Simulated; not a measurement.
Lr34+, configuration [Xe] 4f14 5d1 (the NIST ground configuration).

All-electron calculation, Dirac Kohn-Sham, PBE, spin-unpolarised, spherical densities, finite nucleus; open shells fill j = l - 1/2 first; Fermi nuclear charge, rms radius 5.95 fm (estimated from 0.836 A^(1/3) + 0.57 fm). Program: a radial shooting solver on a logarithmic mesh with Libxc functionals.

Energy parts (Ry):
part                        energy
total                  -74407.5492
kinetic                 98255.6867
electron-nucleus      -193057.9486
Hartree                 21493.7386
exchange-correlation    -1099.0260

Orbitals (lengths in bohr, moments of r in powers of bohr; <r^-3> diverges for s and p1/2; r(max) is where P^2 peaks):
orbital  occ.  eigenvalue (Ry)  <r^-3>    r(max)      <r^2>  small-component weight
1s1/2       2        -11343.16       -  0.006496  0.0001871                1.67e-01
2s1/2       2        -2279.839       -   0.04045   0.002699                4.03e-02
2p1/2       2        -2213.923       -   0.02771   0.001799                4.06e-02
2p3/2       4        -1711.855   53720   0.03820   0.002951                3.25e-02
3s1/2       2        -652.8595       -    0.1151    0.01756                1.41e-02
3p1/2       2        -621.7955       -    0.1055    0.01553                1.41e-02
3p3/2       4        -502.4161   14070    0.1260    0.02149                1.17e-02
3d3/2       4        -453.7980    2533   0.09595    0.01587                1.16e-02
3d5/2       6        -431.3881    1808    0.1012    0.01742                1.10e-02
4s1/2       2        -231.2802       -    0.2541    0.07878                5.40e-03
4p1/2       2        -216.5935       -    0.2487    0.07715                5.32e-03
4p3/2       4        -183.1758    4035    0.2865     0.1012                4.40e-03
4d3/2       4        -160.1180   703.0    0.2723    0.09703                4.19e-03
4d5/2       6        -154.2202   487.0    0.2825     0.1040                3.99e-03
4f5/2       6        -124.0130   130.0    0.2330    0.09041                3.66e-03
4f7/2       8        -122.3074   119.8    0.2372    0.09343                3.58e-03
5s1/2       2        -106.7475       -    0.5008     0.2865                2.18e-03
5p1/2       2        -100.2207       -    0.5063     0.2958                2.10e-03
5p3/2       4        -89.53670    1336    0.5687     0.3665                1.82e-03
5d3/2       1        -79.48187   224.9    0.5822     0.3915                1.68e-03
5d5/2       0        -77.60393   157.3    0.5985     0.4115                1.62e-03

The highest occupied level is 5d3/2 at -1081.4 eV. For comparison, the ionisation energy in NIST's Atomic Spectra Database is 1098 eV (theoretical). In exact Kohn-Sham theory the highest level is minus the ionisation energy, but local and semilocal functionals leave it too shallow, through self-interaction and a potential that decays too fast; potentials with the right tail come closer. The electron density at the nucleus is 1.574e+07 e/bohr^3. Summed over all electrons, <r^2> = 6.382 bohr^2, which gives a Langevin (diamagnetic) susceptibility term of -5.05 x 10^-6 cm^3/mol.

Beside tabulated values, note that spin-unpolarised runs miss the spin-polarisation part of the exchange energy of open shells.

The run behind this needed 0.15 s of wall time on one thread (processor not recorded).
